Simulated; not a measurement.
Neutral hydrogen, 1 electrons, occupied as 1s0.5 2s0.5 (fractional occupations, a model configuration). All-electron calculation, non-relativistic Kohn-Sham, r2SCAN, spin-polarised, spherical densities, point nucleus; open shells are filled with parallel spins first; meta-GGA in the generalised Kohn-Sham scheme. Program: a radial shooting solver on a logarithmic mesh with Libxc functionals.

Unscreened Slater integrals over Kohn-Sham orbitals (cm^-1). They are taken over the spin-up orbitals. Empty in this configuration: 2p.

| integral | value |
|---|---|
| F0(2s,2s) | 27725 |
| F0(2s,1s) | 37488 |
| G0(2s,1s) | 2292.2 |
| F0(2s,2p) | 27538 |
| G1(2s,2p) | 17969 |
| F0(1s,1s) | 149770 |
| F0(1s,2p) | 37196 |
| G1(1s,2p) | 3176.5 |
| F0(2p,2p) | 27448 |
| F2(2p,2p) | 13511 |

Time and hardware: the run behind this took 0.1 s (wall time) on one thread of Arm Neoverse V2. The host was shared, so the time is rough.
